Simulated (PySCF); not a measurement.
## Basis and Hamiltonian dependence of the ionisation energy of At⁺

At⁺ [Xe] 4f14 5d10 6s2 6p4 (3P) → At²⁺ [Xe] 4f14 5d10 6s2 6p3 (4S). All values are computed (PySCF 2.14, energy differences of UHF-based or UKS calculations, no spin-orbit coupling). Values in eV.

```csv
basis,Hamiltonian,functions,UHF,PBE,PBE0,MP2 (valence),CCSD(T) (valence),CCSD(T) (valence and next inner shell)
cc-pVDZ-PP with ECP60MDF,ECP,23,16.622,n/a,n/a,16.993,17.037,n/a
aug-cc-pVDZ-PP with ECP60MDF,ECP,32,16.590,17.678,17.677,16.974,17.030,n/a
cc-pVTZ-PP with ECP60MDF,ECP,39,16.676,17.752,n/a,17.276,17.418,n/a
aug-cc-pVTZ-PP with ECP60MDF,ECP,55,16.642,17.720,17.721,17.259,17.405,n/a
def2-TZVPPD with the def2 core potential (60 electrons),ECP,59,16.644,17.724,17.727,17.251,17.399,17.494
"aug-cc-pVTZ-PP with one added diffuse shell each of d, f type with ECP60MDF",ECP,67,16.642,17.720,17.721,17.260,17.407,n/a
x2c-TZVPPall,spin-free X2C,83,16.673,17.760,17.761,17.278,17.425,17.515
def2-QZVPPD with the def2 core potential (60 electrons),ECP,91,16.644,17.723,17.724,17.370,17.532,n/a
aug-cc-pVQZ-PP with ECP60MDF,ECP,92,16.641,17.720,17.721,17.374,17.533,n/a
ANO-RCC-VTZP,spin-free X2C,93,16.690,17.768,17.773,17.365,17.528,17.701
aug-cc-pwCVTZ-PP with ECP60MDF,ECP,96,16.649,17.733,17.733,17.299,17.453,n/a
aug-cc-pVQZ-DK3,spin-free X2C,118,16.656,n/a,n/a,17.385,17.544,n/a
aug-cc-pwCVTZ-DK3,spin-free X2C,125,16.658,17.744,17.746,17.311,17.464,n/a
x2c-QZVPPall,spin-free X2C,142,16.654,17.738,17.739,17.377,n/a,n/a
```

Extrapolation of CCSD(T) (valence) from aug-cc-pVTZ-PP with ECP60MDF and aug-cc-pVQZ-PP with ECP60MDF: the correlation parts are 0.763 and 0.892 eV; with the X⁻³ form and unrounded values, (4³ × 0.892 − 3³ × 0.763)/(4³ − 3³) = 0.986 eV, and adding the Hartree-Fock value 16.641 eV of the larger basis gives 17.627 eV.

Frozen in the all-electron rows: valence and next inner shell: [Kr] 4d10 4f14; valence: [Xe] 4f14 5d10; with a core potential, the same shells as far as they lie outside it.

Spin-orbit coupling is strong in these open shells (close to jj coupling), so the scalar numbers refer to model states.

Between the lowest levels the reference is 17.88 ± 0.02 eV (semi-empirical (NIST evaluation); NIST Atomic Spectra Database, ionization energies); it includes spin-orbit coupling, which these numbers lack.
